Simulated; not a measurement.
Results of a calculation; reference values are marked as such.
Minus the highest occupied eigenvalue as an estimate of the ionisation energy, Gd40+ to Gd59+. The LB94 potential has the -1/r tail that LDA and GGA lack but no energy functional. Level of theory: scalar-relativistic Kohn-Sham, LB94 model potential, spin-polarised, spherical densities, finite nucleus; open shells are filled with parallel spins first (spin-orbit coupling, left out, can overturn this in heavy ions); Fermi nuclear charge, rms radius 5.1569 fm (a radial shooting solver on a logarithmic mesh with Libxc functionals).

species  configuration     HOMO  -e(HOMO) (eV)  <r> (bohr)  IE, NIST (eV)    kind
Gd40+         [Ar] 3d6  3d down         3041.5       0.206           3050  theory
Gd41+         [Ar] 3d5    3d up         3172.8       0.204           3160  theory
Gd42+         [Ar] 3d4    3d up         3284.3       0.202           3312  theory
Gd43+         [Ar] 3d3    3d up         3397.1       0.201           3424  theory
Gd44+         [Ar] 3d2    3d up         3511.0       0.199           3546  theory
Gd45+         [Ar] 3d1    3d up         3626.0       0.197           3660  theory
Gd46+             [Ar]       3p         4028.6       0.222           3980  theory
Gd47+     [Ne] 3s2 3p5  3p down         4132.0       0.220           4080  theory
Gd48+     [Ne] 3s2 3p4  3p down         4236.0       0.219           4191  theory
Gd49+     [Ne] 3s2 3p3    3p up         4356.7       0.218           4294  theory
Gd50+     [Ne] 3s2 3p2    3p up         4462.9       0.216           4578  theory
Gd51+     [Ne] 3s2 3p1    3p up         4569.5       0.215           4693  theory
Gd52+         [Ne] 3s2       3s         4936.7       0.220           4914  theory
Gd53+         [Ne] 3s1    3s up         5046.9       0.219           5025  theory
Gd54+             [Ne]       2p        11457.7      0.0807          11273  theory
Gd55+     [He] 2s2 2p5  2p down        11739.8      0.0801          11552  theory
Gd56+     [He] 2s2 2p4  2p down        12020.3      0.0795          11861  theory
Gd57+     [He] 2s2 2p3    2p up        12372.1      0.0789          12147  theory
Gd58+     [He] 2s2 2p2    2p up        12663.6      0.0783          13183  theory
Gd59+     [He] 2s2 2p1    2p up        12953.4      0.0778          13521  theory

Reference values: NIST Atomic Spectra Database (exp. = measured, semi-emp. = semi-empirical, theory = theoretical value adopted there). Open shells are spherical and high-spin; term and fine-structure splittings are not resolved. Spin-orbit splitting is averaged out at the scalar-relativistic level.

Time and hardware: 20 timed runs behind this took 0.07 to 0.13 s of wall time each (median 0.11 s), on one thread (processor not recorded).
